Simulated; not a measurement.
This geometry of C₂H₂SSe (6 atoms, charge 0, multiplicity 1) is a first-order saddle point.

All numbers below come from RKS r2SCANh-D4/def2-SVP.

```xyz
6
Properties=species:S:1:pos:R:3
S -0.398 -2.453 0.456
C -0.140 -0.928 0.380
C 0.108 0.376 0.238
Se -0.734 1.297 -1.335
H 0.736 0.659 -0.857
H 0.470 0.986 1.071
```

Which two structures does it join? (They come from a converged band through this point; their orientation in space is the band's.)

Bonds broken: C2–Se4, C3–H5. Bonds formed: Se4–H5.

First end point:

```xyz
6
Properties=species:S:1:pos:R:3
S -0.375 -2.253 0.376
C -0.357 -0.703 -0.009
C 0.400 0.534 0.045
Se -1.374 0.663 -0.851
H 1.268 0.642 -0.614
H 0.480 1.053 1.007
```

Last end point:

```xyz
6
Properties=species:S:1:pos:R:3
S -0.456 -2.552 0.532
C -0.226 -1.012 0.508
C -0.037 0.289 0.465
Se -0.448 1.161 -1.186
H 0.933 1.184 -1.704
H 0.276 0.867 1.338
```

How far does it lie above each of them?

38.9 kcal/mol above the first and 33.3 kcal/mol above the second. This is the barrier of this one path; another mechanism may lie lower. The orbitals stay closed-shell, which can raise the energy where a bond breaks towards radicals; this wasn't checked here.

Run time: 4.3 min on 2 threads of Arm Neoverse V2, with other jobs on the host, peak memory 0.21 GiB.
